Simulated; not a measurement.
`BC=C(C)C` + `OB[SiH2][AlH2]` → `BOB[SiH2][AlH2]` + `C=C(C)C`  (ligand exchange at a B–C bond)

Isolated molecules relaxed with PBE0-D4/def2-TZVP; ΔE leaves out vibrations. CCSD(T)/CBS adds triple-zeta CCSD(T) − MP2 to the extrapolated MP2 energy (def2 sets, frozen cores). This one scheme is used for every species. DFT in def2-TZVPP. B3LYP here is the variant with VWN-RPA as its local correlation; programs differ in this. One conformer a species, not always the lowest.

`BC=C(C)C`:

Z-matrix (Å, degrees):
```
C
C 1 1.491
H 1 1.095 2 109.9
H 1 1.095 2 109.9 3 116.5
H 1 1.087 2 112.7 3 -121.8
C 2 1.354 1 124.4 3 122.0
C 2 1.493 1 114.3 3 -58.0
B 6 1.522 2 126.5 1 0.0
H 6 1.090 2 114.9 1 180.0
H 7 1.095 2 110.4 1 -58.4
H 7 1.090 2 112.1 1 -179.9
H 7 1.095 2 110.4 1 58.6
H 8 1.198 6 119.9 2 179.9
H 8 1.198 6 122.4 2 -0.1
```

`OB[SiH2][AlH2]`:

Cartesian coordinates in Å:
```
O -1.942 -0.330 1.317
B -0.758 -0.867 0.943
Si 0.799 0.354 0.536
Al 0.808 0.786 -1.879
H -2.633 -0.984 1.459
H -0.670 -2.062 0.804
H 2.072 -0.349 0.883
H 0.742 1.630 1.305
H 1.177 -0.382 -2.894
H 0.406 2.204 -2.474
```

`BOB[SiH2][AlH2]`:

Cartesian coordinates in Å:
```
B 2.707 0.031 0.679
O 1.697 -0.058 -0.184
B 0.653 -0.213 -1.000
Si -1.111 -0.915 -0.303
Al -2.487 1.023 0.316
H 3.455 -0.898 0.781
H 2.825 1.040 1.314
H 0.793 0.138 -2.142
H -1.796 -1.699 -1.371
H -0.902 -1.800 0.881
H -2.438 1.602 1.795
H -3.397 1.749 -0.766
```

`C=C(C)C`:

Z-matrix (Å, degrees):
```
C
C 1 1.496
H 1 1.095 2 110.8
H 1 1.091 2 111.9 3 -121.0
H 1 1.095 2 110.8 3 117.9
C 2 1.496 1 115.7 3 -58.8
C 2 1.329 1 122.2 3 121.2
H 6 1.095 2 110.8 1 59.4
H 6 1.095 2 110.8 1 -58.6
H 6 1.091 2 111.8 1 -179.6
H 7 1.085 2 121.4 1 180.0
H 7 1.085 2 121.4 1 -0.0
```

```
             level  ΔE (kcal/mol)
           PBE0-D4          -19.2
          B3LYP-D4          -21.4
             B3LYP          -21.9
           r2SCAN0          -20.0
         CAM-B3LYP          -22.2
RPA@PBE/def2-TZVPP          -18.9
  CCSD(T)/def2-SVP          -22.9
   CCSD/def2-TZVPP          -20.3
```

Question: What does CCSD(T)/CBS give? (Estimate.)

Answer: the program gave: -20.2 kcal/mol. The listed levels differ from it by 1.0, -1.2, -1.7, 0.2, -2.0, 1.3, -2.7, -0.1 kcal/mol.

Largest T1 diagnostic among the species: 0.017.

At CCSD(T), def2-SVP lies −2.8 kcal/mol from the extrapolated value and def2-TZVPP +0.4 kcal/mol. In def2-TZVPP, CCSD(T) changes the Hartree–Fock value by +2.7 kcal/mol (the triples alone add +0.5 kcal/mol) and MP2 changes it by +3.3 kcal/mol. Leaving LDA and LC-ωPBE aside and taking each functional with its dispersion term where it has one, the values, not all of them listed here, spread over 3.2 kcal/mol, from CAM-B3LYP-D4 to revPBE-D4.

CCSD(T)/CBS has its own doubt, a few kJ/mol and more with outer-core shells, so smaller differences from it don't rank the levels.

Wall-clock times of runs on species here (10 to 14 atoms): revPBE-D4/def2-TZVPP single point (4 runs), 1 to 2.4 s each; PBE-D4/def2-TZVPP single point (4 runs), 1.4 to 2.8 s each; CAM-B3LYP-D4/def2-TZVPP single point (4 runs), 1.8 to 3.2 s each; CCSD(T)/def2-SVP single point (4 runs), 1.4 to 7 s each; PBE0-D4/def2-TZVP relaxation (4 runs), 21 s to 2.9 min each; PBE0-D4/def2-TZVP vibrational analysis (4 runs), 63 s to 3.2 min each. They ran on 2 to 4 threads of various AMD EPYC and Arm Neoverse processors (where recorded). Some hosts were shared, and the program was a development build.
